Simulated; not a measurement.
Reactions of C$_{2}$H$_{11}$NSi$_{2}$, SMILES `C[SiH2]N(C)[SiH3]`.

Gas-phase electronic energies from the program, PBE0-D4/def2-TZVP geometries. CCSD(T)/CBS is the MP2 limit (def2-TZVPP, def2-QZVPP) plus CCSD(T) − MP2 in def2-TZVPP, frozen cores. This one scheme is used for every species. Functionals use def2-TZVPP. For As, Br, Ge, Mg outer-core shells are correlated without core-valence functions, which leaves a few kJ/mol of doubt a bond. Scalar relativity is left out up to krypton. Each species was taken in one conformer, which may not be the lowest.

```tsv
reaction	PBE-D4 (kJ/mol)	MP2/CBS(def2) (kJ/mol)	CCSD(T)/CBS(def2) (kJ/mol)
`C[SiH2]N(C)[SiH3]` + `BCN[SiH3]` → `BCN[SiH2]C` + `CN([SiH3])[SiH3]`	0	0	0
`C[SiH2]N(C)[SiH3]` + `O[AsH][SiH3]` → `CO[AsH][SiH3]` + `CN([SiH3])[SiH3]`	96	103	98
`C[SiH2]N(C)[SiH3]` + `BS` → `BS[SiH2]C` + `CN[SiH3]`	-2	3	5
`C[SiH2]N(C)[SiH3]` + H₂ → `C[SiH3]` + `CN[SiH3]`	35	49	41
`C[SiH2]N(C)[SiH3]` + `C[NH][AlH2]` → `C[SiH2][N](C)[AlH2]` + `CN[SiH3]`	5	5	5
`C[SiH2]N(C)[SiH3]` + `[OH][Al]([OH])[Br]` → `C[O][Al]([OH])[Br]` + `CN([SiH3])[SiH3]`	104	114	107
`C[SiH2]N(C)[SiH3]` + `[OH][MgH]` → `C[O][MgH]` + `C[SiH2]N[SiH3]`	15	23	18
`C[SiH2]N(C)[SiH3]` + `[Cl][GeH2][Br]` → `CN([SiH3])[SiH2]Cl` + `[CH3][GeH2][Br]`	-32	-43	-40
`C[SiH2]N(C)[SiH3]` + `[CH2]1[NH][AlH]1` → `C[N]1[CH2][AlH]1` + `C[SiH2]N[SiH3]`	-25	-24	-22
`C[SiH2]N(C)[SiH3]` + CH₃OH → `CO[SiH2]C` + `CN[SiH3]`	-31	-32	-33
```

Largest T1 diagnostic: 0.015, for `BS`.

Wall times of runs on species here: PBE0-D4/def2-TZVP vibrational analysis (23 runs), 0.15 s to 13 min each. They ran on 2 to 4 threads of various AMD EPYC, Arm Neoverse and Intel Xeon processors (where recorded), plus one NVIDIA H100 GPU for one of the runs. Some shared hosts and GPUs; development build.
